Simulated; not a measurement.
The boron ion B2+, 3 electrons, occupied as [He] 2s1.

Method: Dirac Kohn-Sham, AM05, spin-unpolarised, spherical densities, finite nucleus; Fermi nuclear charge, rms radius 2.406 fm; computed with a radial shooting solver on a logarithmic mesh with Libxc functionals.

Energy parts (eV):
total: -630.822
kinetic: 628.034
electron-nucleus: -1382.202
Hartree: 205.050
exchange-correlation: -81.704

Orbitals (lengths in bohr, moments of r in powers of bohr; <r^-3> diverges for s and p1/2):
orbital,occ.,eigenvalue (eV),<r^-3>,<r^4>,<r^2>,small-component weight
1s1/2,2,-209.3513,-,0.05742,0.1472,2.87e-04
2s1/2,1,-31.2302,-,17.38,3.187,3.99e-05

The highest occupied level is 2s1/2 at -31.230 eV. For comparison, the ionisation energy in NIST's Atomic Spectra Database is 37.931 eV (measured). In exact Kohn-Sham theory the highest level is minus the ionisation energy, but local and semilocal functionals leave it too shallow, through self-interaction and a potential that decays too fast; potentials with the right tail come closer.

Beside tabulated values, note that spin-unpolarised runs miss the spin-polarisation part of the exchange energy of open shells.

Timing: the run behind this took 0.04 s on one thread (processor not recorded).
